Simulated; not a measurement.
A geometry optimisation was started from the structure below. Al(Me)2F (intended: SMILES [CH3][Al]([CH3])[F]), torsions set: C2-Al1-C6-H7 = -60 deg, C6-Al1-C2-H3 = 120 deg.

```xyz
10

Al    -0.4222     0.3120    -0.3800
C      1.4046     0.0488    -1.1198
H      1.3929    -0.5326    -2.0447
H      2.0591    -0.4891    -0.4289
H      1.8884     1.0068    -1.3362
C     -1.1008    -0.2709     1.3948
H     -1.0382    -1.3555     1.5221
H     -2.1516    -0.0033     1.5364
H     -0.5310     0.1752     2.2134
F     -1.5013     1.1086    -1.3571
```
Charge 0, spin multiplicity 1.

Calculation: B3LYP (VWN5)/def2-TZVP, restricted as run.

After 7 energy evaluations the energy has fallen by 0.63 kcal/mol and the intended bonds are there. The end point (Cs): very flat minimum (lowest mode 7 cm⁻¹; its symmetry is not resolved). The set torsions now read -59, 121°.

Final geometry:
```xyz
10

Al    -0.4202     0.3084    -0.3759
C      1.3779     0.0420    -1.0806
H      1.3511    -0.5306    -2.0128
H      2.0305    -0.4867    -0.3819
H      1.8493     1.0001    -1.3202
C     -1.0824    -0.2678     1.3651
H     -0.9994    -1.3536     1.4774
H     -2.1269     0.0070     1.5240
H     -0.4917     0.1715     2.1755
F     -1.4885     1.1098    -1.3707
```

Bonds are judged by distance (1.2 times the sum of covalent radii, 1.32 for bridging hydrogen, 1.5 where pieces are held stiffly; atoms across a flat four-ring of two O, N, S or halogen bridges, and doubly bridged s-block atoms, are not joined).
